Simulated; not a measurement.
Geometry (Å), basis 6-31G*:
```xyz
17

C      2.46004     0.22084     0.97021
C      1.24233     0.60964     0.13192
C      0.52992    -0.59620    -0.51834
C     -0.74867    -0.28122    -1.22392
C     -1.92438    -0.01951    -0.53228
C     -2.19396     0.01407     0.83211
H      2.95151     1.08923     1.42164
H      2.17108    -0.45563     1.78051
H      3.20563    -0.30426     0.36195
H      0.51318     1.13787     0.75139
H      1.54049     1.30635    -0.65928
H      0.34434    -1.32573     0.29298
H      1.24590    -1.07998    -1.20088
H     -0.73846    -0.21221    -2.30622
H     -2.78675     0.19312    -1.17173
H     -3.20771     0.14396     1.19236
H     -1.43089    -0.17847     1.57911
```

Output of a run of the program:

```
WARN dft: RAYON_NUM_THREADS=12 ignored (pool sized by the plan → 12); use --threads N
Functional definition: HF
integrals: 0.19 GiB planned
1218 factors; integrals over basis functions are off by at most 1.5e-3 eV
0.46 GiB of device memory are held for the factors and their scratch space
mean field: 0.47 GiB planned
mean field evaluation 1: about -6350.7807 eV, gradient 3.1e1 eV
mean field evaluation 2: about -6350.7840 eV, gradient 3.1e1 eV
mean field evaluation 4: about -6353.8798 eV, gradient 4.0e0 eV
mean field evaluation 8: about -6353.9305 eV, gradient 1.0e-3 eV
mean field evaluation 16: about -6353.9301 eV, gradient 2.5e-1 eV
mean field -6353.93053658 eV, -233.5026403704 hartree, gradient 2.4e-6 eV, S^2 0.000000; 0 other end points of the search recorded, 0 dependent functions left out
6 core orbitals not correlated
reference -6353.93053658 eV, -233.5026403704 hartree; 18, 18 occupied and 88, 88 virtual orbitals, 1218 factors
second order -21.49014830 eV of doubles, -0.00000000 eV of singles
coupled cluster: 2.29 GiB planned
cycle   1  -22.46904777 eV  change   -9.8e-1 eV  update   1.1e-1
cycle   2  -23.12897195 eV  change   -6.6e-1 eV  update   3.2e-2
cycle   3  -23.26157455 eV  change   -1.3e-1 eV  update   1.5e-2
cycle   4  -23.26258731 eV  change   -1.0e-3 eV  update   4.2e-3
cycle   5  -23.26216349 eV  change    4.2e-4 eV  update   1.7e-3
cycle   6  -23.26153745 eV  change    6.3e-4 eV  update   5.6e-4
cycle   7  -23.26122615 eV  change    3.1e-4 eV  update   2.2e-4
cycle   8  -23.26119549 eV  change    3.1e-5 eV  update   9.2e-5
cycle   9  -23.26119687 eV  change   -1.4e-6 eV  update   4.6e-5
cycle  10  -23.26117998 eV  change    1.7e-5 eV  update   2.1e-5
perturbative correction -0.80361149 eV, -0.0295321777 hartree
Total energy: -6377.99532805 eV, -234.3870051455 hartree
```

Write an input that produces this run.

One answer among several that fit: 
Input:
```yaml
crystal:
  periodic: [false, false, false]
  atoms:
    - {symbol: C, position_ang: [2.46003528, 0.22083630, 0.97021291]}
    - {symbol: C, position_ang: [1.24232539, 0.60964340, 0.13191540]}
    - {symbol: C, position_ang: [0.52992340, -0.59620046, -0.51834437]}
    - {symbol: C, position_ang: [-0.74866533, -0.28121610, -1.22391995]}
    - {symbol: C, position_ang: [-1.92437651, -0.01951273, -0.53228178]}
    - {symbol: C, position_ang: [-2.19396127, 0.01407411, 0.83211334]}
    - {symbol: H, position_ang: [2.95151029, 1.08923159, 1.42163885]}
    - {symbol: H, position_ang: [2.17107936, -0.45562581, 1.78050744]}
    - {symbol: H, position_ang: [3.20563116, -0.30425582, 0.36195226]}
    - {symbol: H, position_ang: [0.51318065, 1.13787097, 0.75139385]}
    - {symbol: H, position_ang: [1.54048800, 1.30634736, -0.65927618]}
    - {symbol: H, position_ang: [0.34433795, -1.32573213, 0.29297813]}
    - {symbol: H, position_ang: [1.24589925, -1.07997913, -1.20088047]}
    - {symbol: H, position_ang: [-0.73845793, -0.21221139, -2.30622383]}
    - {symbol: H, position_ang: [-2.78674860, 0.19311837, -1.17173343]}
    - {symbol: H, position_ang: [-3.20771265, 0.14395823, 1.19236106]}
    - {symbol: H, position_ang: [-1.43089339, -0.17846956, 1.57910918]}
basis:
  gaussian:
    orbitals: 6-31G*
total_charge: -1
magnetization: {spin_polarized: false}
correlation: {method: ccsd_t, electrons: outside_noble_gas}
```
